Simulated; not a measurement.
Values are calculated unless marked as measured or tabulated.
All-electron atom: Fr+ in [Rn].

Level of theory: scalar-relativistic Kohn-Sham, LDA (Slater exchange, Perdew-Wang correlation), spin-polarised, spherical densities, finite nucleus; Fermi nuclear charge, rms radius 5.6951 fm (a radial shooting solver on a logarithmic mesh with Libxc functionals).

Energy parts (hartree):
part                       energy
total                 -24235.7829
kinetic                27869.6011
electron-nucleus      -60847.1370
Hartree                 9156.9893
exchange-correlation    -415.2364

Orbitals (lengths in bohr, moments of r in powers of bohr; <r^-3> diverges for s and p1/2):
orbital  occ.  eigenvalue (hartree)      <r>   <r^-3>       <r^4>
1s          2             -3720.406  0.01481        -   2.630e-07
2s          2             -680.9002  0.06226        -  0.00003698
2p          6             -576.1451  0.05720    37560  0.00003197
3s          2             -168.1028   0.1606        -    0.001314
3p          6             -138.5653   0.1636     8911    0.001508
3d         10             -110.5948   0.1484     1039    0.001159
4s          2             -40.78576   0.3505        -     0.02756
4p          6             -31.11057   0.3754     2271     0.03750
4d         10             -20.60095   0.3916    237.8     0.04849
4f         14              -9.18405   0.3972    51.12     0.06424
5s          2              -8.34400   0.7495        -      0.5589
5p          6              -5.47418   0.8473    488.7      0.9440
5d         10              -2.31835    1.035    38.49       2.347
5f          0              -0.03371    14.89  0.01224      110100
6s          2              -1.24974    1.757        -       17.61
6p          6              -0.64717    2.234    62.42       49.24
7s          0              -0.22013    4.563        -       809.5

The highest occupied level is 6p at -17.610 eV. The electron density at the nucleus is 4.439e+06 e/bohr^3 (large components only). The density falls to 0.001 e/bohr^3 at r = 4.20 bohr. Summed over all electrons, <r^2> = 65.28 bohr^2, which gives a Langevin (diamagnetic) susceptibility term of -51.7 x 10^-6 cm^3/mol.

Timing: the run behind this took 0.4 s (wall time) on one thread (processor not recorded).
